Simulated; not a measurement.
Reactions of C$_{2}$H$_{8}$O$_{2}$Si (`CO[SiH2]CO`).

Gas-phase electronic energies from the program, PBE0-D4/def2-TZVP geometries. CCSD(T)/CBS adds triple-zeta CCSD(T) − MP2 to the extrapolated MP2 energy (def2 sets, frozen cores). This one scheme is used for every species. DFT in def2-TZVPP. Open shells (•) are unrestricted, without spin–orbit coupling. For Ge, Se outer-core shells are correlated without core-valence functions, which leaves a few kJ/mol of doubt a bond. Scalar relativity is left out up to krypton. Each species was taken in one conformer, which may not be the lowest.

| reaction | B2PLYP (kJ/mol) | CCSD(T)/CBS(def2) (kJ/mol) |
| --- | --- | --- |
| `CO[SiH2]CO` + H₂Se → `OC[SiH2][SeH]` + CH₃OH | 33 | 28 |
| `CO[SiH2]CO` → `[CH2][SiH2]OC`• + `[OH]`• | 368 | 384 |
| `CO[SiH2]CO` + `O[SiH](F)[S][GeH3]` → `CO[SiH2][SiH](O)F` + `OC[S][GeH3]` | 116 | 119 |
| `CO[SiH2]CO` → `OCOC[SiH3]` | 124 | 125 |
| `CO[SiH2]CO` → CH₃OH + `CO[SiH]` | 154 | 164 |
| `CO[SiH2]CO` → `CC(O)[SiH2]O` | -62 | -68 |
| `CO[SiH2]CO` + `CBO` → `CBOCO` + `CO[SiH3]` | 28 | 34 |

Largest T1 diagnostic: 0.015, for `CO[SiH]`.

Wall-clock times of runs on species here: CCSD(T)/def2-TZVPP single point (15 runs), 1.1 s to 5.3 min each. They ran on 2 to 4 threads of various AMD EPYC, Arm Neoverse and Intel Xeon processors (where recorded), plus one NVIDIA H100 GPU for one of the runs. Some shared hosts and GPUs; development build.
